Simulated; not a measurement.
Species: Hs II. Configuration: [Rn] 5f14 6d5 7s2.

All-electron calculation, Dirac Kohn-Sham, PBE, spin-unpolarised, spherical densities, finite nucleus; open shells are shared between the two j in proportion to 2j + 1; Fermi nuclear charge, rms radius 5.97 fm. Program: a radial shooting solver on a logarithmic mesh with Libxc functionals.

Energy parts (eV):
part                       energy
total                 -1166304.01
kinetic                1601247.66
electron-nucleus      -3170121.68
Hartree                 420323.50
exchange-correlation    -17753.49

Orbitals (lengths in bohr, moments of r in powers of bohr; <r^-3> diverges for s and p1/2; r(max) is where P^2 peaks; r(90%) holds 90 % of the orbital's charge):
orbital,occ.,eigenvalue (eV),<r^-3>,<r^2>,r(max),r(90%),small-component weight
1s1/2,2,-173482.9,-,0.0001601,0.005810,0.0199,1.88e-01
2s1/2,2,-34632.05,-,0.002289,0.03715,0.0695,4.59e-02
2p1/2,2,-33683.26,-,0.001497,0.02481,0.0589,4.64e-02
2p3/2,4,-24851.32,64350,0.002647,0.03611,0.0759,3.59e-02
3s1/2,2,-9182.999,-,0.01503,0.1064,0.169,1.61e-02
3p1/2,2,-8724.270,-,0.01319,0.09709,0.161,1.61e-02
3p3/2,4,-6607.078,17180,0.01917,0.1191,0.193,1.30e-02
3d3/2,4,-5887.246,3105,0.01409,0.09031,0.171,1.29e-02
3d5/2,6,-5508.967,2133,0.01562,0.09579,0.179,1.22e-02
4s1/2,2,-2568.482,-,0.06781,0.2356,0.351,6.19e-03
4p1/2,2,-2347.027,-,0.06607,0.2300,0.349,6.11e-03
4p3/2,4,-1752.966,4945,0.09053,0.2706,0.407,4.91e-03
4d3/2,4,-1406.898,867.7,0.08657,0.2566,0.405,4.69e-03
4d5/2,6,-1307.283,575.7,0.09368,0.2673,0.420,4.43e-03
4f5/2,6,-852.0735,154.5,0.08149,0.2199,0.405,4.08e-03
4f7/2,8,-823.2351,140.9,0.08465,0.2244,0.412,3.97e-03
5s1/2,2,-643.2028,-,0.2669,0.4722,0.688,2.28e-03
5p1/2,2,-546.5772,-,0.2790,0.4779,0.707,2.17e-03
5p3/2,4,-382.0299,1361,0.3809,0.5557,0.826,1.69e-03
5d3/2,4,-241.0481,212.0,0.4395,0.5785,0.899,1.46e-03
5d5/2,6,-217.2977,137.5,0.4777,0.6013,0.938,1.36e-03
5f5/2,6,-54.7949,25.06,0.7386,0.6644,1.21,9.12e-04
5f7/2,8,-50.3030,22.33,0.7785,0.6781,1.25,8.73e-04
6s1/2,2,-113.6953,-,1.178,0.9560,1.45,6.24e-04
6p1/2,2,-81.1764,-,1.385,1.013,1.59,5.32e-04
6p3/2,4,-50.5750,234.2,2.072,1.215,1.95,3.57e-04
6d3/2,2,-15.4564,20.04,4.100,1.522,2.85,1.82e-04
6d5/2,3,-13.3200,11.95,4.747,1.618,3.08,1.56e-04
7s1/2,2,-15.6886,-,7.636,2.286,3.77,9.42e-05
7p1/2,0,-9.4423,-,11.48,2.704,4.69,6.08e-05
7p3/2,0,-6.6731,20.74,17.92,3.405,5.84,3.84e-05

The highest occupied level is 6d5/2 at -13.320 eV. The density falls to 0.001 e/bohr^3 at r = 4.32 bohr. The electron density at the nucleus is 2.46e+07 e/bohr^3. Summed over all electrons, <r^2> = 72.03 bohr^2, which gives a Langevin (diamagnetic) susceptibility term of -57.1 x 10^-6 cm^3/mol.

The run behind this took 0.48 s of wall time on one thread (processor not recorded).
